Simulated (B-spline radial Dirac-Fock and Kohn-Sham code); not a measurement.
# Fr⁴⁺: non-radiative channels of the 1s vacancy

System: the Fr⁴⁺ ion, 1s2 2s2 2p6 3s2 3p6 3d10 4s2 4p6 4d10 4f14 5s2 5p6 5d10 6s2 6p3.

Input file task.json (cfg lists n, l and occupation; rrms is the nuclear radius in fm):

```json
{"items": [{
  "Z": 87,
  "q": 4,
  "cfg": [[1, 0, 2], [2, 0, 2], [2, 1, 6], [3, 0, 2], [3, 1, 6], [3, 2, 10], [4, 0, 2], [4, 1, 6], [4, 2, 10], [4, 3, 14], [5, 0, 2], [5, 1, 6], [5, 2, 10], [6, 0, 2], [6, 1, 3]],
  "A": 223,
  "rrms": 5.6951,
  "do": ["binding", "quiet", "decay"],
  "holes": ["K", "L1", "L2", "L3", "M1", "M2", "M3", "M4", "M5", "N1", "N2", "N3", "N4", "N5", "N6", "N7"]
}]}
```

Command: `python xray_run.py task.json out`

These are calculated numbers from a radial atomic solver; the model is independent-particle rates on relativistic LDA orbitals of the hole state (multipoles up to L = 3, Coulomb Auger matrix elements, transition energies from Dirac-Fock). Kinetic energies are configuration averages from the vacuum level; the two-hole energies are estimated from single-hole states. The rates lack the Breit term, which in heavy atoms raises K-L1L1 and K-L1L2.

```
transition  kinetic energy (eV)  width (meV)  share (%)
    K-L1L1              63507.2          174        9.2
    K-L1L2              64252.9          266       14.1
    K-L2L2              64905.5         20.6        1.1
    K-L1L3              67157.8          171        9.1
    K-L2L3              67838.4          383       20.3
    K-L3L3              70738.2          132        7.0
    K-L1M1              77669.4         70.7        3.8
    K-L1M2              77985.8         61.5        3.3
    K-L2M1              78398.5         43.6        2.3
    K-L1M3              78658.6         41.2        2.2
    K-L2M3              79391.8         77.6        4.1
    K-L1N1              81226.5         18.3        1.0
    K-L3M1              81278.2         27.2        1.4
    K-L1N2              81371.4         15.8        0.8
    K-L1N3              81544.2         10.5        0.6
    K-L3M2              81598.7         68.2        3.6
    K-L2N1              81964.0         10.7        0.6
    K-L3M3              82275.4         54.2        2.9
    K-L2N3              82282.6         19.1        1.0
    K-L3M4              82787.9         13.0        0.7
    K-L3N2              84985.9         16.6        0.9
    K-L3N3              85159.6         13.4        0.7
    K-M1M2              92021.8         10.2        0.5
    K-M2M3              93006.3         14.1        0.7
```

The listed channels hold 92 % of the non-radiative rate. Summed by principal shells, of 1.88 eV in all: KLL 60.9 %, KLM 26.2 %, KLN 6.6 %, KMM 2.7 %, KLO 1.5 %, KMN 1.3 %.
